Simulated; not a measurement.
Pa24+, 67 electrons, occupied as [Kr] 4d10 4f14 5s2 5p5 (the NIST ground configuration).

Method: Dirac Kohn-Sham, PBE, spin-unpolarised, spherical densities, point nucleus; open shells are shared between the two j in proportion to 2j + 1; computed with a radial shooting solver on a logarithmic mesh with Libxc functionals.

Energy parts (hartree):
total: -27080.3364
kinetic: 33084.5072
electron-nucleus: -68344.7892
Hartree: 8626.3762
exchange-correlation: -446.4306

Orbitals (lengths in bohr, moments of r in powers of bohr):
orbital,occ.,eigenvalue (hartree),<r^2>,<1/r>
1s1/2,2,-4167.107,0.0002695,120.7
2s1/2,2,-792.7436,0.003979,30.42
2p1/2,2,-764.7832,0.002750,30.30
2p3/2,4,-631.4250,0.003916,22.50
3s1/2,2,-215.2001,0.02570,11.08
3p1/2,2,-202.5562,0.02312,10.97
3p3/2,4,-171.8563,0.02925,8.913
3d3/2,4,-151.8756,0.02196,8.817
3d5/2,6,-145.6046,0.02359,8.398
4s1/2,2,-69.81677,0.1187,4.765
4p1/2,2,-64.13571,0.1184,4.653
4p3/2,4,-56.08277,0.1453,3.948
4d3/2,4,-47.03518,0.1441,3.774
4d5/2,6,-45.53511,0.1525,3.629
4f5/2,6,-33.65498,0.1435,3.376
4f7/2,8,-33.25950,0.1474,3.322
5s1/2,2,-30.04198,0.4621,2.244
5p1/2,1.66667,-27.71086,0.4888,2.157
5p3/2,3.33333,-25.41864,0.5749,1.920
5d3/2,0,-21.79728,0.6452,1.780
5d5/2,0,-21.38307,0.6715,1.734
6s1/2,0,-16.84159,1.352,1.289

The highest occupied level is 5p3/2 at -691.68 eV. Summed over all electrons, <r^2> = 8.715 bohr^2, which gives a Langevin (diamagnetic) susceptibility term of -6.9 x 10^-6 cm^3/mol. For comparison, the ionisation energy in NIST's Atomic Spectra Database is 720 eV (theoretical). In exact Kohn-Sham theory the highest level is minus the ionisation energy, but local and semilocal functionals leave it too shallow, through self-interaction and a potential that decays too fast; potentials with the right tail come closer.

Beside tabulated values, note that spin-unpolarised runs miss the spin-polarisation part of the exchange energy of open shells.

The run behind this took 0.18 s of wall time on one thread (processor not recorded).
